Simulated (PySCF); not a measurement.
C₅H₇F, SMILES C#CC[C@@H](C)F.

Geometry optimised at PBE0-D3(BJ)/def2-SVP. The structure was generated by enumeration; whether it is a known compound was not checked. The values are those of a single conformer.

Two levels are set side by side: PBE/def2-TZVP (PySCF) and M06-2X/def2-TZVP (PySCF). Same geometry, gas phase. Differences are taken from unrounded values.

```tsv
quantity	M06-2X	PBE	PBE minus M06-2X
orbital gap (eV)	10.48	6.29	-4.19
highest occupied level (eV)	-9.08	-6.56	2.52
lowest empty level (eV)	1.40	-0.27	-1.67
dipole moment (D)	1.95	1.81	-0.14
mean polarisability (bohr³)	57.1	59.7	2.6
```

Without exact exchange PBE keeps part of each electron's self-repulsion, which lifts occupied levels and narrows the gap. Loosely held outer electrons make PBE densities more polarisable. Differences between two approximate levels are no errors against the true value.

Rough cost on one machine, each run with all the roots and properties that it gave: M06-2X against PBE about 4 times.
